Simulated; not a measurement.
Starting geometry of a relaxation: [W(O)F3]+ (intended: SMILES [O]=[W+]([F])([F])[F]), every atom displaced at random, sigma 0.20 A.

```xyz
5

W      0.1489    -0.0397    -0.3590
O      1.2507     0.7560    -1.0399
F      0.8014    -1.0184     1.0511
F     -1.5975    -1.1125    -0.4689
F     -0.6036     1.4146     0.8166
```
Charge +1, spin multiplicity 1.

### Question
Does this structure survive relaxation with B3LYP (VWN5)/def2-TZVP with def2 ECPs, restricted as run, and what comes out?

### Answer
After 6 energy evaluations the energy has fallen by 88.8 kcal/mol and the intended bonds are there. The end point (C3v): minimum.

Final geometry:
```xyz
5

W     -0.0169    -0.0085     0.0200
O      1.0018     0.5043    -1.1898
F      0.9727    -1.0437     1.1130
F     -1.3393    -0.9296    -0.7853
F     -0.6183     1.4776     0.8420
```

Spin–orbit coupling is left out, which matters for heavy atoms. Bonds are judged by distance (1.2 times the sum of covalent radii, 1.32 for bridging hydrogen, 1.5 where pieces are held stiffly; atoms across a flat four-ring of two O, N, S or halogen bridges, and doubly bridged s-block atoms, are not joined).
